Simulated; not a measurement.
Er(CH2SiH3)3 (C₃H₁₅ErSi₃). The state is a quartet with charge 0. Geometry PBE-D4/def2-SVP, basis def2-TZVP.

| run | HOMO (eV) | LUMO (eV) |
| --- | --- | --- |
| A | -9.34 | 1.29 |
| B | -6.63 | -1.52 |
| C | -7.67 | -0.60 |
| D | -5.71 | -3.24 |
| E | -5.43 | -4.60 |

In the def2 sets Er takes a core potential; there is no spin–orbit coupling. With an open 4f shell the SCF may have ended on a state above the lowest.

HOMO and LUMO are taken over both spins.

Q: The runs used BHLYP, HF, PBE, PBE0, r2SCAN. Estimate which is which.

A: A HF (100 % exact exchange); B PBE0 (25 % exact exchange); C BHLYP (50 % exact exchange); D r2SCAN (0 % exact exchange); E PBE (0 % exact exchange). Exact exchange lowers occupied and raises empty levels; among semilocal functionals meta-GGAs tend to open the gap a little, and such runs are hard to tell apart. The gap grows from 0.83 eV (PBE) to 10.63 eV (HF).

Timing: 5 timed runs behind this (inputs of 22 atoms) took 4.2 to 9.4 min of wall time each (median 7.7 min), on 4 threads of Intel Xeon at 2.5 GHz. For example: PBE-D4/def2-TZVP single point, 4.2 min. The hosts were shared, and the program was a development build.
